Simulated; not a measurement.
Results of a calculation; reference values are marked as such.
Bk XXI, 77 electrons, occupied as [Xe] 4f14 5d9 (the NIST ground configuration). Level of theory: scalar-relativistic Kohn-Sham, PBEsol, spin-polarised, spherical densities, finite nucleus; open shells are filled with parallel spins first (spin-orbit coupling, left out, can overturn this in heavy ions); Fermi nuclear charge, rms radius 5.82 fm (estimated from 0.836 A^(1/3) + 0.57 fm) (a radial shooting solver on a logarithmic mesh with Libxc functionals). Some entries of the table are withheld. Estimate them.

orbital,occ.,eigenvalue (eV),r(max) (bohr),<r> (bohr)
1s up,1,-132455.3,0.007363,0.01260
1s down,1,-132455.3,0.007363,0.01260
2s up,1,-25637.87,0.04445,0.05286
2s down,1,-25637.59,0.04445,0.05286
2p up,3,-20976.08,0.03858,0.05000
2p down,3,-20975.84,0.03858,0.05000
3s up,1,-6907.354,0.1262,0.1365
3s down,1,-6907.215,0.1262,0.1365
3p up,3,-5628.716,0.1303,0.1419
3p down,3,-5628.568,0.1303,0.1419
3d up,5,-4605.886,0.1068,0.1294
3d down,5,-4605.663,0.1068,0.1294
4s up,1,-2128.232,0.2800,0.2934
4s down,1,-2127.969,0.2801,0.2934
4p up,3,-1710.143,0.3017,0.3181
4p down,3,-1709.895,0.3017,0.3181
4d up,5,-1320.394,0.3041,0.3285
4d down,5,-1320.103,0.3041,0.3285
4f up,7,-919.9154,0.2606,0.3188
4f down,7,-919.6108,0.2606,0.3188
5s up,1,-799.0757,0.5692,(1)
5s down,1,-797.9686,0.5689,(2)
5p up,3,-660.5813,(3),0.6548
5p down,3,-659.3317,(4),0.6547
5d up,5,-520.5073,0.6923,0.7271
5d down,4,-519.2211,0.6921,0.7272

Answer. 
(1) 5s up <r> (bohr): 0.5892
(2) 5s down <r> (bohr): 0.5890
(3) 5p up r(max) (bohr): 0.6305
(4) 5p down r(max) (bohr): 0.6302

The run behind this took 0.29 s of wall time on one thread (processor not recorded).
